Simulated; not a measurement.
NS (SMILES [N]=S), doublet, at a GFN2-xTB geometry.

Input for the program:
Input:
```yaml
crystal:
  periodic: [false, false, false]
  atoms:
    - {symbol: N, position_ang: [-0.00000000, -0.00000000, -1.01802837]}
    - {symbol: S, position_ang: [0.00000000, 0.00000000, 0.44538741]}
basis:
  gaussian:
    orbitals: pcseg-1.json
hamiltonian:
  xc: b3lyp
magnetization: {spin_polarized: true, initial_magnetization: 1}
```
The basis file holds pcseg-1 in the JSON format of the Basis Set Exchange.

**Question.** Give the total energy at the level B3LYP/pcseg-1.

**Answer.** -452.8507 Eh

**Question.** What number of basis functions does B3LYP/pcseg-1 give?

**Answer.** 32

**Question.** Estimate the <S^2> that B3LYP/pcseg-1 returns for this input.

**Answer.** 0.755
